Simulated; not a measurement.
Consider the silylene formation by 1,1-elimination: `CO[SiH2][Si](O)(O)F` → `CO[SiH2]F` + `O[Si]O`.

Program: an electronic-structure code. Geometries: PBE0-D4/def2-TZVP. ΔE: electronic, gas phase. CCSD(T)/CBS adds triple-zeta CCSD(T) − MP2 to the extrapolated MP2 energy (def2 sets, frozen cores). This one scheme is used for every species. Functionals use def2-TZVPP. B3LYP here is the variant with VWN-RPA as its local correlation; programs differ in this. One conformer a species, not always the lowest.

```
             level  ΔE (eV)
           PBE0-D4     1.45
               PBE     1.20
             B3LYP     1.05
   CCSD/def2-TZVPP     1.21
CCSD(T)/def2-TZVPP     1.22
     HF/def2-QZVPP     1.16
     MP2/CBS(def2)     1.33
    CCSD/CBS(def2)     1.26
```

(1) What does CCSD(T)/CBS give? (Estimate.)

Largest T1 diagnostic among the species: 0.015.

Answers

(1) Computed: +1.27 eV. The listed levels differ from it by 0.18, -0.07, -0.22, -0.06, -0.05, -0.11, 0.06, -0.01 eV.

The D4 term adds +0.18 eV with B3LYP and +0.10 eV with PBE0; it sums over pairs of atoms, weighted by their polarisabilities, and B3LYP, whose exchange is more repulsive, gets the larger term. From PBE to PBE0 (25 % exact exchange), in def2-TZVPP and without D4, ΔE moves by +0.14 eV. In def2-TZVPP, CCSD(T) changes the Hartree–Fock value by +0.05 eV (the triples alone add +0.01 eV) and MP2 changes it by +0.11 eV.

CCSD(T)/CBS has its own doubt, a few kJ/mol and more with outer-core shells, so smaller differences from it don't rank the levels.

Wall-clock times of runs on species here (5 to 14 atoms): PBE0-D4/def2-TZVPP single point (3 runs), 0.6 to 3.1 s each on 2 threads, plus one NVIDIA H100 GPU for one of the runs; CCSD(T)/def2-QZVPP single point, 2.1 min on 2 threads. The processor was AMD EPYC 7R13 (where recorded). Some hosts and some GPUs were shared with other jobs. The program was a development build.
